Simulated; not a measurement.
Results at the PBE0-D4/def2-TZVP geometry: LUMO energy (ωB97M-V/def2-TZVPP) 1.93 eV; HOMO–LUMO gap (PBE0/def2-TZVPP) 7.22 eV; size of the dipole moment (PBE/def2-TZVPP) 0.23 D.

Problem. Which molecule gave them?
A. `BCBCC`
B. `C1C[SiH2]1`
C. `FC1=CO[SiH2]C1`
D. `C#C[SiH2]CC`

Solution. B. The others give `FC1=CO[SiH2]C1`: 1.71, 6.49, 1.39; `C#C[SiH2]CC`: 1.85, 8.00, 0.90; `BCBCC`: 0.29, 6.86, 1.18.

Wall-clock time of a run on species here: PBE0-D4/def2-TZVP vibrational analysis, 1.8 min. It ran on 2 threads of Intel Xeon Platinum 8175M. Shared host; development build.
